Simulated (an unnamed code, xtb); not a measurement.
Bond length: GFN2-xTB against B3LYP (VWN5) for 7 species with Si–Si bonds (Å; each level at its own relaxed geometries; xtb for GFN2-xTB; the unnamed code for the rest; where no basis is named, def2-TZVP; DFT functionals carry a dispersion term only where D3 is named).

```json
[
 {"species": "CH6Cl2Si2 (SMILES C[Si]([SiH3])(Cl)Cl), singlet", "quantity": "mean Si–Si bond", "GFN2-xTB": "2.325"},
 {"species": "C2H6OSi2 (SMILES C1=C[SiH2][SiH2]O1), singlet", "quantity": "mean Si–Si bond", "GFN2-xTB": "2.307"},
 {"species": "H6O2Si2 (SMILES O[SiH2][SiH2]O), singlet", "quantity": "mean Si–Si bond", "GFN2-xTB": "2.294"},
 {"species": "C2H9FSi2 (SMILES CC[Si@@H](F)[SiH3]), singlet", "quantity": "mean Si–Si bond", "GFN2-xTB": "2.306"},
 {"species": "Ge2H10Si2 (SMILES [SiH3][SiH]([GeH3])[GeH3]), singlet", "quantity": "mean Si–Si bond", "GFN2-xTB": "2.331"},
 {"species": "CH8OSi2 (SMILES OC[SiH2][SiH3]), singlet", "quantity": "mean Si–Si bond", "GFN2-xTB": "2.309"},
 {"species": "CH6F2Si2 (SMILES FC(F)[SiH2][SiH3]), singlet", "quantity": "mean Si–Si bond", "GFN2-xTB": "2.316"}
]
```

Task: In which direction, and by how much, should these GFN2-xTB values differ from B3LYP (VWN5)?

Result: Over these rows GFN2-xTB lies above B3LYP (VWN5) in 0 and below it in 7. Mean signed difference -0.040 Å (median -0.041), mean absolute 0.040 Å. Range: -0.064 (H6O2Si2 (SMILES O[SiH2][SiH2]O), singlet) to -0.021 (Ge2H10Si2 (SMILES [SiH3][SiH]([GeH3])[GeH3]), singlet); nearest: Ge2H10Si2 (SMILES [SiH3][SiH]([GeH3])[GeH3]), singlet.

```
species                                                       quantity  GFN2-xTB    PBE  B3LYP (VWN5)  GFN2-xTB − B3LYP (VWN5)
-----------------------------------------------------  ---------------  --------  -----  ------------  -----------------------
H6O2Si2 (SMILES O[SiH2][SiH2]O), singlet               mean Si–Si bond     2.294  2.358         2.358                   -0.064
C2H9FSi2 (SMILES CC[Si@@H](F)[SiH3]), singlet          mean Si–Si bond     2.306  2.360         2.360                   -0.053
CH8OSi2 (SMILES OC[SiH2][SiH3]), singlet               mean Si–Si bond     2.309  2.350         2.352                   -0.042
C2H6OSi2 (SMILES C1=C[SiH2][SiH2]O1), singlet          mean Si–Si bond     2.307  2.346         2.348                   -0.041
CH6F2Si2 (SMILES FC(F)[SiH2][SiH3]), singlet           mean Si–Si bond     2.316  2.349         2.352                   -0.035
CH6Cl2Si2 (SMILES C[Si]([SiH3])(Cl)Cl), singlet        mean Si–Si bond     2.325  2.350         2.351                   -0.026
Ge2H10Si2 (SMILES [SiH3][SiH]([GeH3])[GeH3]), singlet  mean Si–Si bond     2.331  2.348         2.352                   -0.021
```

B3LYP (VWN5) is itself an approximate functional, so these are differences between two approximations. How the rows were picked: each rests on the lowest structure that B3LYP (VWN5) found for a species, here main-group singlets alone whose bonds of this kind lie within 0.06 Å of each other, and only if it has the bonds drawn (isomer and cluster sets apart). 27 such values of this class stand on points that pass the checks (modes over 15 cm⁻¹, clear bonding, no singlet with degenerate open orbitals and, where defined, T1 under 0.022 for singlets or 0.03 for open shells and <S²> within 0.1 of the pure value); species with a large T1 in CCSD(T) are not taken. For 13 of them GFN2-xTB reaches like points (same bonds, angles within 12°, torsions within 30°, angle sums at three-coordinate atoms within 8°) that pass too; the other 14 are left out, so the spread may be understated. These 7, one a species, are a random draw from those not tabulated elsewhere. Differences are taken before rounding.
